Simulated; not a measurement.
Question: All-electron atom: neutral americium in [Rn] 5f6 7p3 (not the ground configuration). Method: scalar-relativistic Kohn-Sham, r2SCAN, spin-polarised, spherical densities, finite nucleus; open shells are filled with parallel spins first (spin-orbit coupling, left out, can overturn this in heavy ions); meta-GGA in the generalised Kohn-Sham scheme; Fermi nuclear charge, rms radius 5.9048 fm; computed with a radial shooting solver on a logarithmic mesh with Libxc functionals. Some entries of the table are withheld. Estimate them.

orbital,occ.,eigenvalue (eV),<1/r> (bohr^-1),<r> (bohr)
1s up,1,-125547.1,130.0,0.01301
1s down,1,-125547.1,130.0,0.01301
2s down,1,-23811.66,30.69,0.05458
2s up,1,-23811.66,30.69,0.05458
2p up,3,-19564.79,25.17,0.05131
2p down,3,-19564.78,25.17,0.05131
3s up,1,-6096.644,11.29,0.1408
3s down,1,-6095.672,11.29,0.1408
3p up,3,-4922.797,9.747,0.1458
3p down,3,-4921.777,9.748,0.1458
3d up,5,-3948.990,8.997,0.1329
3d down,5,-3948.216,8.998,0.1329
4s up,1,-1597.490,4.932,0.3039
4s down,1,-1597.022,4.930,0.3040
4p up,3,-1213.138,4.311,0.3284
4p down,3,-1212.834,4.309,0.3285
4d up,5,-841.0068,3.891,0.3403
4d down,5,-840.6283,3.890,0.3404
4f up,7,-453.8243,3.547,0.3340
4f down,7,-453.0122,3.547,0.3339
5s up,1,-367.9453,2.232,0.6292
5s down,1,-365.1384,2.244,0.6268
5p up,3,-248.1750,1.921,0.7086
5p down,3,-244.2455,1.933,0.7054
5d up,5,-124.7075,1.607,(1)
5d down,5,-119.8182,1.617,(2)
6s up,1,-61.8367,0.9674,1.368
6s down,1,-57.6742,0.9460,1.395
6p up,3,-32.0977,0.7732,1.674
6p down,3,-29.2935,0.7502,1.714
5f up,6,-12.6356,1.070,(3)
5f down,0,-7.7496,1.046,(4)
7p up,3,-3.4910,0.2517,4.836

Answer: 
(1) 5d up <r> (bohr): 0.8247
(2) 5d down <r> (bohr): 0.8213
(3) 5f up <r> (bohr): 1.239
(4) 5f down <r> (bohr): 1.285

Time and hardware: the run behind this took 0.32 s of wall time on one thread (processor not recorded).
